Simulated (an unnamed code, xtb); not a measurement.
Pulling on the B1–H2 bond in BBrH2 (SMILES BBr) (multiplicity 1 held, fragments rigid). Energies count from the point at 1.183 Å.
Geometry at that point (charge 0, multiplicity 1):
| atom | x (Å) | y (Å) | z (Å) |
|---|---|---|---|
| B | -0.8490 | -1.2912 | 0.2112 |
| H | -0.4717 | -2.0737 | 1.0149 |
| H | -1.8265 | -1.4215 | -0.4431 |
| Br | 0.1869 | 0.2843 | -0.0465 |

Restricted levels (R-, RO-) in cc, def2 and unpolarised 6-31G sets keep to the state of the molecule at rest. U- levels take the lowest unrestricted solution at each point, which mixes spins at long bonds. Active spaces are followed from a long bond inwards. Curves can end on different states.

Frozen-core correlation. Filled d and f shells under p-block atoms count as core.

The values were computed with the unnamed code with Gaussian orbitals; xtb for the GFN methods. Each number belongs to the level named beside it. The GFN methods have no spin term and hold the electronic entropy of 300 K.

| level | energy at R = 3.787 Å (eV) |
|---|---|
| GFN2-xTB | 5.491 |
| R-MP2/cc-pVDZ | [?] |
| U-SCS-MP2/cc-pVDZ | 4.550 |
| R-CCSD(T)/cc-pVDZ | 4.222 |
| U-CCSD(T)/cc-pVDZ | 4.546 |
| R-CCSDT/cc-pVDZ | 4.546 |
| R-CCSDT(Q)/cc-pVDZ | 4.513 |
| SC-NEVPT2 on CASSCF(2,2)/cc-pVDZ | [?] |
| FIC-MRCISD+Q on CASSCF(2,2)/cc-pVDZ | 4.530 |

At this length restricted CCSD(T) breaks down: its perturbative triples overshoot on the closed-shell reference, so its 4.222 eV, below the 4.546 eV of U-CCSD(T) and R-CCSDT, is a failure of the method and not the bond's true energy.

Task: Some entries are withheld; supply them.

Result: 
- R-MP2/cc-pVDZ, energy at R = 3.787 Å (eV): 6.014
- SC-NEVPT2 on CASSCF(2,2)/cc-pVDZ, energy at R = 3.787 Å (eV): 4.411

Doubts at one or more of the structures used: a restricted determinant that unrestricted orbitals would lower (R-MP2/cc-pVDZ, R-CCSD(T)/cc-pVDZ, R-CCSDT/cc-pVDZ, R-CCSDT(Q)/cc-pVDZ); a spin-contaminated determinant (U-SCS-MP2/cc-pVDZ, U-CCSD(T)/cc-pVDZ); other coupled-cluster roots lie near (R-CCSD(T)/cc-pVDZ, R-CCSDT/cc-pVDZ, R-CCSDT(Q)/cc-pVDZ); T1 above 0.05 (R-CCSD(T)/cc-pVDZ, R-CCSDT/cc-pVDZ, R-CCSDT(Q)/cc-pVDZ).
